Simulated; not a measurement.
Saddle point of CH7NOSi, singlet (CH₇NOSi ([CH3][SiH]([NH2])[OH]) → CH₄OSi ([CH3][SiH][O]) + NH₃ (still joined by a long Si–N bond); bonds formed: N2–H4; bonds broken: O3–H4; bonds weakened to dative contacts: Si1–N2), PBE0-D4/def2-TZVP structure:

```json
{"atom": "Si1", "x (Å)": "-0.4189", "y (Å)": "0.5690", "z (Å)": "-0.1466"}
{"atom": "N2", "x (Å)": "1.4032", "y (Å)": "0.3543", "z (Å)": "-0.5381"}
{"atom": "O3", "x (Å)": "0.0329", "y (Å)": "1.7737", "z (Å)": "0.7728"}
{"atom": "H4", "x (Å)": "1.2318", "y (Å)": "1.2707", "z (Å)": "0.2278"}
{"atom": "H5", "x (Å)": "-1.0851", "y (Å)": "0.8413", "z (Å)": "-1.4529"}
{"atom": "C6", "x (Å)": "-1.0920", "y (Å)": "-1.0047", "z (Å)": "0.5757"}
{"atom": "H7", "x (Å)": "1.7500", "y (Å)": "0.6116", "z (Å)": "-1.4537"}
{"atom": "H8", "x (Å)": "1.9169", "y (Å)": "-0.4410", "z (Å)": "-0.1798"}
{"atom": "H9", "x (Å)": "-2.1158", "y (Å)": "-0.8370", "z (Å)": "0.9219"}
{"atom": "H10", "x (Å)": "-0.5037", "y (Å)": "-1.3292", "z (Å)": "1.4373"}
{"atom": "H11", "x (Å)": "-1.1193", "y (Å)": "-1.8089", "z (Å)": "-0.1644"}
```

Energies are electronic, without zero-point energy. Barriers and step energies count from the start structure reached by relaxing down the imaginary mode; all methods use the PBE0-D4 structures, on which another method's saddle can fall below an end. Basis: def2-TZVPP, with def2-QZVPP for the basis limit; cores frozen in the correlated methods. B3LYP uses VWN-RPA correlation. Extrapolation: Hartree–Fock as exp(−7.88 √X), correlation as X^−2.97.

| method | barrier (eV) | step energy (eV) |
| --- | --- | --- |
| SPW92 | 1.376 | 1.276 |
| PBE-D4 | 1.494 | 1.187 |
| BLYP-D4 | ? | 1.174 |
| r2SCAN-D4 | 1.657 | 1.295 |
| B97M-V | 1.790 | 1.299 |
| PBE0-D4 | 1.701 | 1.342 |
| B3LYP-D4 | 1.758 | 1.310 |
| r2SCAN0-D4 | 1.798 | 1.405 |
| BHLYP-D4 | 1.987 | 1.468 |
| CAM-B3LYP-D4 | 1.812 | 1.388 |
| wB97X-V | 1.809 | 1.377 |
| wB97M-V | 1.792 | 1.366 |
| B2PLYP | ? | 1.307 |
| PBE-QIDH | 1.793 | 1.390 |
| RPA on PBE | ? | 1.291 |
| HF | 2.345 | 1.605 |
| MP2 | 1.733 | 1.309 |
| CCSD | 1.906 | 1.399 |
| CCSD(T) | 1.801 | 1.340 |

Question: Fill in the withheld barriers. (To be estimated.)

Answer: The calculation gives: RPA on PBE 1.760; B2PLYP 1.761; BLYP-D4 1.600 eV. Each is the energy of the saddle less that of the start structure, by the same method.

For comparison, the barrier by CCSD(T) at an estimated basis limit (MP2 extrapolated from triple and quadruple zeta, plus CCSD(T) − MP2 in triple zeta) is 1.813 eV.

The T1 diagnostic stays at or below 0.015.

Labels in which every atom is bracketed show which atoms are joined, not bond orders.

For scale, one of the runs: CCSD(T)/def2-TZVPP, 233 basis functions, launched by `dft run in.yaml --threads 4 --pin off --events-out ev --progress --plain --max-ram 9574MiB`. The run took 79 s on 4 CPU threads of an Arm Neoverse V1 (shared host), with 4.2 GiB of host memory at its peak.
